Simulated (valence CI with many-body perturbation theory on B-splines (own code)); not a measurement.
## Missing levels of Bh68+

Level of theory: relativistic CI+MBPT: three valence electrons over a frozen Dirac-Fock core [Kr], a basis of 7 s, 7 p, 8 d, 6 f, 4 g, 1 h functions for each j, with the one-electron correlation potential Σ1, the two-electron term Σ2, the three-electron term Σ3, Breit, model QED; selected CI, second order for the rest, scaled by the run's own slope (own B-spline code, finite nucleus).

No measured spectrum was set against this ion. As an estimate, large intervals hold to a few tenths of a per cent, small ones and those within an open d or f shell to about a per cent. Excitations out of the core, of the other parity, are not computed and may begin above about 233 eV (a cautious bound); beyond it only levels of the ground parity were kept, without lifetimes.

| Level | E (cm⁻¹) |
| --- | --- |
| (4d3/2^3) J=3/2 | 0 |
| (4d3/2^2 4d5/2) J=5/2 [a] | 980730 |
| (4d3/2^2 4d5/2) J=3/2 | ? |
| (4d3/2^2 4d5/2) J=9/2 | ? |
| (4d3/2^2 4d5/2) J=7/2 | 1038900 |
| (4d3/2^2 4d5/2) J=1/2 | ? |
| (4d3/2^2 4d5/2) J=5/2 [b] | 1169300 |
| (4d3/2 4d5/2^2) J=7/2 [a] | 2006700 |
| (4d3/2 4d5/2^2) J=9/2 | ? |
| (4d3/2 4d5/2^2) J=3/2 [a] | 2058600 |
| (4d3/2 4d5/2^2) J=5/2 [a] | ? |
| (4d3/2 4d5/2^2) J=1/2 | ? |
| (4d3/2 4d5/2^2) J=11/2 | 2085500 |
| (4d3/2 4d5/2^2) J=7/2 [b] | 2129400 |
| (4d3/2 4d5/2^2) J=5/2 [b] | 2133700 |
| (4d3/2 4d5/2^2) J=3/2 [b] | 2241200 |
| (4d5/2^3) J=9/2 | 3063600 |
| (4d5/2^3) J=3/2 | 3131800 |
| (4d5/2^3) J=5/2 | 3183300 |

Levels are named by their leading jj configuration (3d3/2^4 stands for four electrons in 3d with j = 3/2), which in mixed levels can hold well under half, so a name can repeat and another be missing. Letters in brackets count levels of one name in rising energy.

(1) The levels stand in rising order. What does the calculation give for the missing energies?

Results:

(1) (4d3/2^2 4d5/2) J=3/2 1008700; (4d3/2^2 4d5/2) J=9/2 1034800; (4d3/2^2 4d5/2) J=1/2 1039000; (4d3/2 4d5/2^2) J=9/2 2036400; (4d3/2 4d5/2^2) J=5/2 [a] 2075200; (4d3/2 4d5/2^2) J=1/2 2075400.

Timing: the calculation behind this took 28 s of wall time on one thread of Intel Xeon at 2.3 GHz. The host was shared, so the time is rough.
